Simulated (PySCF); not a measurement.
A mixed set of molecules. The calculation used PySCF, TDDFT PBE0/def2-SVPD, vertical, gas phase, core orbitals frozen in the response. Geometries: GFN2-xTB; one conformer of each isolated species. Triplets are in the Tamm–Dancoff approximation.

**Question.** Rank by computed LUMO energy, lowest first.
A. `C[SiH2]C1=CC(Cl)=CS1`
B. `C[C@@H]1[C@H](N)C[C@H]1F`
C. `C[SiH](C)C[SiH2]F`
D. `C#C/C=C(\Cl)[SiH2]SC`
E. `[SiH3]Cc1ccc(Cl)s1`
F. `C#C/C=C(/Cl)[SiH2]SC`
G. `CC1=CC=C([SiH2]Cl)S1`
H. `ClC1=CC=CC[SiH2]S1`

**Answer.** F (-1.84 eV), D (-1.64 eV), H (-1.19 eV), A (-1.03 eV), G (-0.90 eV), E (-0.76 eV), C (0.17 eV), B (0.58 eV).

| SMILES | LUMO (eV) | f (S1) | T1 (eV) | first f ≥ 0.01 (nm) | S1 (eV) | S1 mainly |
| --- | --- | --- | --- | --- | --- | --- |
| C#C/C=C(/Cl)[SiH2]SC | -1.84 | 0.003 | 2.97 | 257 | 3.88 | H→L (99%) |
| C#C/C=C(\Cl)[SiH2]SC | -1.64 | 0.003 | 3.08 | 242 | 4.48 | H→L (92%) |
| ClC1=CC=CC[SiH2]S1 | -1.19 | 0.086 | 3.06 | 284 | 4.37 | H→L (91%) |
| C[SiH2]c1cc(Cl)cs1 | -1.03 | 0.076 | 3.61 | 238 | 5.22 | H→L (91%) |
| Cc1ccc([SiH2]Cl)s1 | -0.90 | 0.239 | 3.51 | 235 | 5.28 | H→L (95%) |
| [SiH3]Cc1ccc(Cl)s1 | -0.76 | 0.254 | 3.34 | 250 | 4.96 | H→L (97%) |
| C[SiH](C)C[SiH2]F | 0.17 | 0.063 | 7.02 | 167 | 7.41 | H→L (94%) |
| C[C@@H]1[C@H](N)C[C@H]1F | 0.58 | 0.019 | 5.87 | 202 | 6.13 | H→L (96%) |

H and L stand for HOMO and LUMO.

Without π bonds the low states are Rydberg-like; a valence basis with one diffuse set may place them up to an eV too high.

Run times: 8 timed runs behind this (TDDFT PBE0/def2-SVPD; inputs of 15 to 17 atoms) took 35 s to 1.8 min of wall time each (median 73 s), on one thread of various Arm Neoverse and Intel Xeon processors. The hosts were shared with other jobs, which can slow a run.
